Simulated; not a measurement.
Results of a calculation; reference values are marked as such.
Question: Neutral nobelium: order these configurations by energy. Level of theory: scalar-relativistic Kohn-Sham, BLYP, spin-polarised, spherical densities, finite nucleus; Fermi nuclear charge, rms radius of each element as measured or else 0.836 A^(1/3) + 0.57 fm (a radial shooting solver on a logarithmic mesh with Libxc functionals). Open shells are filled with parallel spins first. [Rn] 5f13 6d1 7s2; [Rn] 5f13 7s2 7p1; [Rn] 5f14 6d1 7s1; [Rn] 5f14 7s1 7p1; [Rn] 5f14 7s2.

Answer: From the lowest, in eV above it: [Rn] 5f14 7s2 0.000; [Rn] 5f14 7s1 7p1 3.287; [Rn] 5f14 6d1 7s1 3.552; [Rn] 5f13 6d1 7s2 7.284; [Rn] 5f13 7s2 7p1 8.063.

Cost: 5 timed runs behind this needed 0.5 to 5.8 s of wall time each (median 0.53 s), on one thread (processor not recorded).
